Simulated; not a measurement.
Question: Coulomb parameter of the 4d shell of the zirconium ion Zr2+ in the model configuration [Kr] 4d0.5 5s1.5, as a second difference U = [E(n + 0.25) + E(n - 0.25) - 2 E(n)] / (0.25)^2 with all orbitals relaxed. "Bare": the charge of the atom changes with n. "Screened": the 5s shell takes up the change at fixed total charge, which measures U(4d,4d) + U(5s,5s) - 2 U(4d,5s). Method: Dirac Kohn-Sham, PBEsol, spin-unpolarised, spherical densities, point nucleus; open shells are shared between the two j in proportion to 2j + 1; computed with a radial shooting solver on a logarithmic mesh with Libxc functionals. Estimate both.

Answer: U(bare) = 10.857 eV, U(screened by 5s) = 1.154 eV.

Time and hardware: 5 timed runs behind this needed 0.1 to 0.11 s of wall time each (median 0.11 s), on one thread (processor not recorded).
